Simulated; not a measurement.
Species: HAlCl, SMILES `[AlH-][Cl]` (charge -1, multiplicity 1).

Give a relaxed geometry from PBE0-D3(BJ)/def2-TZVPD.

The end point of this relaxation (the atoms follow the SMILES, hydrogens last).
Cartesian coordinates (Å) in one orientation:
```xyz
3

Al    -0.327     0.855     0.000
Cl     1.645    -0.333     0.000
H     -1.318    -0.522     0.000
```
